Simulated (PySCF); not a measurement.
Se(Cl)(Et) (C₂H₅ClSe), SMILES CC[Se]Cl. Atoms are numbered in the order given.

```xyz
9

Se    -0.1958     0.0637     0.7989
Cl     1.3134     1.0563    -0.4289
C     -0.5807    -1.3784    -0.4415
C     -1.2017    -0.9157    -1.7502
H     -1.2624    -2.0287     0.1338
H      0.3544    -1.9357    -0.5979
H     -0.5267    -0.2181    -2.2680
H     -2.1585    -0.4009    -1.5749
H     -1.3825    -1.7765    -2.4144
```
Charge 0, spin multiplicity 1.

Geometry optimised at ωB97X-D3(BJ)/def2-SVP. Other conformers were not sampled.

The numbers are results of PBE/def2-TZVP (PySCF), not measurements.

Atomic charges (e):

| atom | meta-Löwdin | IAO |
|---|---|---|
| Se1 | ? | 0.24 |
| Cl2 | ? | -0.22 |
| C3 | -0.29 | -0.37 |
| C4 | -0.35 | -0.43 |
| H5 | ? | 0.16 |
| H6 | ? | 0.16 |
| H7 | 0.13 | 0.16 |
| H8 | 0.12 | 0.15 |
| H9 | 0.12 | 0.15 |

Problem. Complete the blanks. (The exact figures need the calculation; the answer reports its results.)

Solution. 
- Se1, meta-Löwdin: 0.22
- Cl2, meta-Löwdin: -0.22
- H5, meta-Löwdin: 0.13
- H6, meta-Löwdin: 0.13

Computed Mayer and Wiberg (Löwdin basis) orders of the bonds:
| bond | Mayer | Wiberg |
|---|---|---|
| Se1–Cl2 | 1.06 | 1.61 |
| Se1–C3 | 1.04 | 1.47 |
| C3–C4 | 1.00 | 1.35 |
| C3–H5 | 0.93 | 0.86 |
| C3–H6 | 0.95 | 0.87 |
| C4–H7 | 0.96 | 0.90 |
| C4–H8 | 0.96 | 0.90 |
| C4–H9 | 0.95 | 0.89 |
